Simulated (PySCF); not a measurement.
How methods differ on the ionisation energy of At+

At+ [Xe] 4f14 5d10 6s2 6p4 (3P) → At(2+) [Xe] 4f14 5d10 6s2 6p3 (4S), as a difference of total energies. All numbers are calculated (PySCF 2.14, a scalar-relativistic core potential, in def2-TZVPPD with the def2 core potential (60 electrons)). Correlated levels: valence: 5s2 5p6 5d10 frozen; valence and next inner shell: nothing frozen outside the core potential. The calculations carry no spin-orbit coupling.

```csv
method,ionisation energy (eV)
UHF,16.644
LDA,18.064
PBE,17.724
PBE0,17.727
r2SCAN,17.673
B3LYP,17.920
wB97X-V,17.889
CAM-B3LYP,17.947
r2SCAN0,17.708
MP2 (valence),17.251
SCS-MP2 (valence),17.311
MP2 (valence and next inner shell),17.398
SCS-MP2 (valence and next inner shell),17.398
```

Q: How much does correlation contribute at MP2 (valence and next inner shell)?

A: 17.398 − (16.644) = 0.754 eV, measured against UHF.

Spin-orbit coupling is strong in these open shells (close to jj coupling). The scalar numbers leave it out and a first-order estimate fails, so it can dominate the gap to the real levels.

Errors of the correlated levels include the incompleteness of this basis and the frozen core.

For comparison: 17.88 ± 0.02 eV (semi-empirical (NIST evaluation); NIST Atomic Spectra Database, ionization energies).
